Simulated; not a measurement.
Reaction (formal exchange of groups at the Si–C bond): `O/C=C(\Cl)[SiH2]O` + `C[O][GeH3]` → `O[SiH2][O][GeH3]` + `C/C(Cl)=C\O`

Program: an electronic-structure code. Geometries: PBE0-D4/def2-TZVP. ΔE: electronic, gas phase. CCSD(T)/CBS is the MP2 limit (def2-TZVPP, def2-QZVPP) plus CCSD(T) − MP2 in def2-TZVPP, frozen cores. Double bonds are as drawn, so ΔE can hold a change between cis and trans. DFT in def2-TZVPP. For Ge outer-core shells are correlated without core-valence functions, which leaves a few kJ/mol of doubt a bond. Scalar relativity is left out up to krypton. One conformer a species, not always the lowest.

CCSD(T)/CBS gives -160.4 kJ/mol.

Q: Another level gave -142.5 kJ/mol. Which?
A. CCSD(T)/def2-TZVPP
B. MP2/def2-TZVPP
C. PBE-D4/def2-TZVPP
D. PBE0/def2-TZVPP

A: C. PBE-D4 -142.5, MP2/def2-TZVPP -164.9, PBE0 -151.7, CCSD(T)/def2-TZVPP -160.2 kJ/mol.

Largest T1 diagnostic among the species: 0.013.

In def2-TZVPP, CCSD(T) changes the Hartree–Fock value by +8.3 kJ/mol (the triples alone add +3.0 kJ/mol) and MP2 changes it by +3.6 kJ/mol. From PBE to PBE0 (25 % exact exchange), in def2-TZVPP and without D4, ΔE moves by −8.1 kJ/mol.

CCSD(T)/CBS has its own doubt, a few kJ/mol and more with outer-core shells, so smaller differences from it don't rank the levels.

Wall times of runs on species here (9 to 11 atoms): PBE-D4/def2-TZVPP single point (4 runs), 1.5 to 3 s each; PBE0-D4/def2-TZVP vibrational analysis (3 runs), 64 s to 2 min each. They ran on 2 to 4 threads of various Arm Neoverse and Intel Xeon processors (where recorded). Some hosts were shared, so the times are rough. The program was a development build.
